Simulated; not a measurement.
# Reading a saddle point

A first-order saddle point of GaH$_{3}$Cl$_{2}$O, singlet, PBE0-D4/def2-TZVP, with one imaginary mode of 1282i cm⁻¹:

| atom | x (Å) | y (Å) | z (Å) |
| --- | --- | --- | --- |
| Ga1 | 0.1326 | -0.6122 | -0.2637 |
| H2 | 0.9742 | 0.9293 | -0.6943 |
| Cl3 | -0.6499 | -1.5835 | -1.9777 |
| Cl4 | 1.2217 | -1.6690 | 1.2316 |
| H5 | 0.1974 | 1.2117 | -0.1378 |
| O6 | -0.9180 | 0.8236 | 0.4411 |
| H7 | -0.9581 | 0.9000 | 1.4007 |

Computed with an electronic-structure code (basis: def2-TZVPP and def2-QZVPP); correlated methods freeze the cores. Filled d shells of the heavier atoms are correlated. The def2 sets are not built for correlating such inner shells, so the correlated values are less sure here. Extrapolation: Hartree–Fock as exp(−7.88 √X), correlation as X^−2.97.

**Question.** Which contacts change along the imaginary mode, and what lies on either side? (Judge from chemistry; the calculation decides.)

**Answer.** By the calculation: The step is GaHCl₂ ([Cl][GaH][Cl]) + H₂O → GaHCl₂O ([OH][Ga]([Cl])[Cl]) + H₂, with the molecules in contact on both sides. Shortening one way: Ga1–O6, H2–H5; lengthening the same way: Ga1–H2, H5–O6.
```csv
pair,one side (Å),saddle (Å),other side (Å)
Ga1–O6,2.12,1.91,1.77
H2–H5,2.90,1.00,0.75
Ga1–H2,1.55,1.81,2.65
H5–O6,0.96,1.32,2.91
```

**Question.** Which side is lower, and how far does the saddle lie above each? (To be estimated.)

**Answer.** Computed: The side with Ga1–H2, H5–O6 short is lower by 9.51 kcal/mol; the saddle lies 34.35 kcal/mol above it and 24.85 kcal/mol above the other (CCSD(T) at an estimated basis limit (MP2 extrapolated from triple and quadruple zeta, plus CCSD(T) − MP2 in triple zeta); electronic energies).

No T1 diagnostic of these runs exceeds 0.012.

The step is the kind of ligand exchange by which a precursor binds to a hydroxyl group, or is hydrolysed, in atomic layer deposition of oxides.

Labels in which every atom is bracketed show which atoms are joined, not bond orders.

For scale, one of the runs: CCSD(T)/def2-TZVPP, 205 basis functions, launched by `dft run in.yaml --threads 4 --pin off --events-out ev --progress --plain --max-ram 9574MiB`. Hardware: 4 CPU threads of an Arm Neoverse V2, shared host. Wall time 62 s; peak host memory 2.6 GiB.
